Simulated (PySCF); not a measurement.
Geometry (Å), atoms numbered from 1 in this order:
```xyz
13

C    -2.4397   -0.3177    0.0659
O    -1.1645   -0.8894    0.2030
B    -0.0014   -0.2206    0.1549
C     0.0144    1.3423   -0.0135
N     0.0264    2.4947   -0.1381
O     1.1484   -0.9056    0.2558
C     2.4363   -0.3471    0.2224
H    -2.9001   -0.6682   -0.8710
H    -3.0706   -0.6456    0.9044
H    -2.4072    0.7838    0.0536
H     3.0186   -0.8378   -0.5720
H     2.9393   -0.5305    1.1840
H     2.4192    0.7384    0.0324
```

Geometry: PBE0-D3(BJ)/def2-SVP; GIAO shifts from PySCF 2.14, gas phase, non-relativistic, averaged over equivalent atoms.

At LDA/pcSseg-1 (149 basis functions, 16 s wall time on 1 thread of an Arm Neoverse V1, shared host):
| atoms | δ (ppm) |
| --- | --- |
| C4 | 123.1 |
| C1/C7 | 58.4 |
| O2/O6 | 147.5 |
| B3 | 15.0 |
| N5 | 374.9 |
| H8/H9/H10/H11/H12/H13 | 4.11 |

References, each an isolated molecule treated in the same way: TMS for ¹³C (σref 180.72), ¹H (σref 30.83); H2O for ¹⁷O (σref 342.75); ¹¹B (σref 92.91) against BF3·OEt2; NH3 for ¹⁵N (σref 271.91).

What do these become at CAM-B3LYP/pcSseg-1?

Answers


```json
{"atoms": "C4", "δ at CAM-B3LYP/pcSseg-1": "123.4", "change": "+0.3"}
{"atoms": "C1/C7", "δ at CAM-B3LYP/pcSseg-1": "55.9", "change": "-2.5"}
{"atoms": "O2/O6", "δ at CAM-B3LYP/pcSseg-1": "118.5", "change": "-29.0"}
{"atoms": "B3", "δ at CAM-B3LYP/pcSseg-1": "17.9", "change": "+2.9"}
{"atoms": "N5", "δ at CAM-B3LYP/pcSseg-1": "366.1", "change": "-8.8"}
{"atoms": "H8/H9/H10/H11/H12/H13", "δ at CAM-B3LYP/pcSseg-1": "3.95", "change": "-0.16"}
```

Chemical shifts δ = σref − σ; TMS for ¹³C (182.45 ppm) and ¹H (31.33 ppm); H2O for ¹⁷O (338.55 ppm); ¹¹B (99.35 ppm) against BF3·OEt2; ¹⁵N (267.29 ppm) vs NH3, all at this level.

The largest change is at O2/O6 (oxygen bonded to C, B). Cost: 149 basis functions, 16 s wall time on 1 thread of an Arm Neoverse V1, shared host.

A carbon bonded to boron is broadened by the quadrupolar boron nucleus and is often missing from a measured spectrum. Experimental scales use liquid or dissolved standards, which lie at an offset from isolated NH3 (liquid NH3: subtract about 20 ppm) and H2O (liquid H2O: subtract about 36 ppm). Unscaled 15N shifts of sp2 nitrogen often come out too high even then, by a few to some tens of ppm.
